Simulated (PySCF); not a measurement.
Compound: C₅H₁₅PSi.
Atom-mapped SMILES: `[CH3:1][CH:2]([CH3:3])[P:4]([CH3:5])[CH2:6][SiH3:7]` (hydrogens: H8, H9, H10 on C1; H11 on C2; H12, H13, H14 on C3; H15, H16, H17 on C5; H18, H19 on C6; H20, H21, H22 on Si7)

Structure used (PBE0-D3(BJ)/def2-SVP), in Å, numbered top down from 1:
```xyz
22
C5H15PSi angstrom
C     -2.3030    1.0314    0.0699
C     -1.2474    0.0005   -0.3177
C     -1.7500   -1.4156   -0.0611
P      0.3360    0.3137    0.6373
C      0.8363    1.9342   -0.1029
C      1.5003   -0.8028   -0.2828
Si     3.2876   -0.7270    0.3123
H     -3.2551    0.8213   -0.4441
H     -2.0055    2.0562   -0.1971
H     -2.4983    1.0077    1.1547
H     -1.0128    0.1119   -1.3934
H     -1.9461   -1.5759    1.0117
H     -1.0322   -2.1820   -0.3900
H     -2.6923   -1.5959   -0.6035
H      0.7888    1.9258   -1.2050
H      1.8649    2.1754    0.2034
H      0.1860    2.7354    0.2766
H      1.1709   -1.8423   -0.1144
H      1.4595   -0.6202   -1.3725
H      3.3630   -1.0531    1.7684
H      3.8789    0.6304    0.1004
H      4.1167   -1.7147   -0.4462
```

The closed-shell ground state was solved at several levels (PySCF, density fitting, gas phase, non-relativistic).

```json
{"level": "PBE0/pcSseg-1", "basis functions": "208", "HOMO (eV)": "-6.45", "LUMO (eV)": "0.78", "gap (eV)": "7.23", "dipole (D)": "1.68"}
{"level": "PBE/pcSseg-1", "basis functions": "208", "HOMO (eV)": "-5.34", "LUMO (eV)": "-0.05", "gap (eV)": "5.29", "dipole (D)": "1.65"}
```

(1) Estimate the row for CAM-B3LYP/def2-SVPD, a basis of 268 functions; the other rows only guide the guess.

(2) Over all these levels, which gives the widest orbital gap and which the narrowest?

(3) How far do the dipole and the HOMO energy spread over the levels?

Answers

(1) HOMO -7.73 eV, LUMO 1.18 eV, gap 8.91 eV, dipole 1.69 D.

(2) CAM-B3LYP/def2-SVPD (range-separated hybrid) has the widest, 8.91 eV, and PBE/pcSseg-1 (GGA) the narrowest, 5.29 eV. Functional and basis both differ between the two, so the spread mixes both effects.

(3) The dipole runs from 1.65 to 1.69 D (mean 1.67 D) and the HOMO from -7.73 to -5.34 eV.

One conformer stands for the species.

Wall time of the runs with 22 atoms in the input: PBE0/pcSseg-1 NMR shielding, 44 s; PBE/pcSseg-1 NMR shielding, 55 s; TDDFT CAM-B3LYP/def2-SVPD, 3.1 min. They ran on one thread of Intel Xeon Platinum 8488C. This isn't a like-for-like benchmark. The hosts were shared, so the times are rough.
